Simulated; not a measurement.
Reaction (substitution at a C–B bond): `CB(C)C=S` + `[F][In]([F])[SH]` → `C[S][In]([F])[F]` + `CBC=S`

Program: an electronic-structure code. Geometries: PBE0-D4/def2-TZVP. ΔE: electronic, gas phase. CCSD(T)/CBS adds triple-zeta CCSD(T) − MP2 to the extrapolated MP2 energy (def2 sets, frozen cores). Functionals use def2-TZVPP. B3LYP here is the variant with VWN-RPA as its local correlation; programs differ in this. Elements past krypton have def2 core potentials. For In outer-core shells are correlated without core-valence functions, which leaves a few kJ/mol of doubt a bond. Each species was taken in one conformer, which may not be the lowest.

`CB(C)C=S`:

Z-matrix (Å, degrees):
```
C
B 1 1.567
H 1 1.099 2 105.8
H 1 1.092 2 114.6 3 -116.6
H 1 1.092 2 113.0 3 116.5
C 2 1.564 1 122.0 3 -94.0
C 2 1.552 1 118.1 3 84.5
H 6 1.091 2 113.9 1 151.8
H 6 1.100 2 106.6 1 -90.8
H 6 1.093 2 113.0 1 25.7
S 7 1.620 2 114.7 1 -91.5
H 7 1.094 2 125.1 1 86.1
```

`[F][In]([F])[SH]`:

Cartesian coordinates in Å:
```
F -1.561 0.067 -1.347
In 0.177 -0.161 -0.531
F 1.499 -0.760 -1.802
S 0.584 0.252 1.737
H -0.699 0.602 1.944
```

`C[S][In]([F])[F]`:

```xyz
8

C    -0.305   -0.356    1.404
S    -1.205   -0.723   -0.140
In    0.185    0.318   -1.705
F     1.795    1.235   -1.123
F    -0.022    0.422   -3.622
H     0.687   -0.802    1.406
H    -0.900   -0.810    2.196
H    -0.234    0.715    1.583
```

`CBC=S`:

```xyz
9

C     0.696   -0.831   -0.558
B    -0.560   -0.140    0.073
C    -0.581    1.339    0.477
S    -0.150    1.130    2.025
H     1.617   -0.250   -0.482
H     0.483   -0.982   -1.626
H     0.866   -1.826   -0.142
H    -1.586   -0.746    0.213
H    -0.785    2.305    0.020
```

Is it downhill or uphill in electronic energy at CCSD(T)/CBS, and by how much? (Estimate.)

The calculation gave: Uphill: ΔE = +66.7 kJ/mol.

What do these levels give: PBE-D4, r2SCAN-D4, PBE0-D4, ωB97X-V, ωB97M-V, r2SCAN, B3LYP, HF/def2-TZVPP, MP2/def2-TZVPP, CCSD(T)/def2-TZVPP, MP2/def2-QZVPP, MP2/CBS(def2)? (Best estimate.)

The calculation gave: PBE-D4 57.5, r2SCAN-D4 64.2, PBE0-D4 64.4, ωB97X-V 69.3, ωB97M-V 69.3, r2SCAN 63.7, B3LYP 65.5, HF/def2-TZVPP 80.3, MP2/def2-TZVPP 67.2, CCSD(T)/def2-TZVPP 69.2, MP2/def2-QZVPP 65.8, MP2/CBS(def2) 64.7 kJ/mol.

Largest T1 diagnostic among the species: 0.019.

In def2-TZVPP, CCSD(T) changes the Hartree–Fock value by −11.1 kJ/mol (the triples alone add −4.1 kJ/mol) and MP2 changes it by −13.1 kJ/mol. From PBE to PBE0 (25 % exact exchange), in def2-TZVPP and without D4, ΔE moves by +6.8 kJ/mol.

Wall times of runs on species here (5 to 12 atoms): PBE-D4/def2-TZVPP single point (4 runs), 1.1 to 2.8 s each; r2SCAN-D4/def2-TZVPP single point (4 runs), 2.2 to 5 s each; B97M-V/def2-TZVPP single point (3 runs), 3.7 to 9.5 s each; wB97M-V/def2-TZVPP single point (4 runs), 4.6 to 12 s each; PBE0-D4/def2-TZVP relaxation (4 runs), 11 s to 3.9 min each; CCSD(T)/def2-TZVPP single point (4 runs), 31 s to 3.2 min each. They ran on 2 to 4 threads of Arm Neoverse V1 or Arm Neoverse V2. The hosts were shared, so the times are rough. The program was a development build.
